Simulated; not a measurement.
Input:

Input:
```yaml
crystal:
  periodic: [false, false, false]
  atoms:
    - {symbol: Sr, position_ang: [-0.00000000, -0.00000000, -0.42582728]}
    - {symbol: O, position_ang: [0.00000000, 0.00000000, 1.69169827]}
    - {symbol: H, position_ang: [0.00000000, 0.00000000, 2.64785055]}
basis:
  gaussian:
    orbitals: def2-TZVPD
hamiltonian:
  xc: {name: revPBE}
magnetization: {spin_polarized: true, initial_magnetization: 1}
output: {forces: true}
```

Q: Which total energy does the run end on?

A: -106.60711 Eh (revPBE/def2-TZVPD). The basis has 82 functions.

It need not be the lowest isomer of its formula.
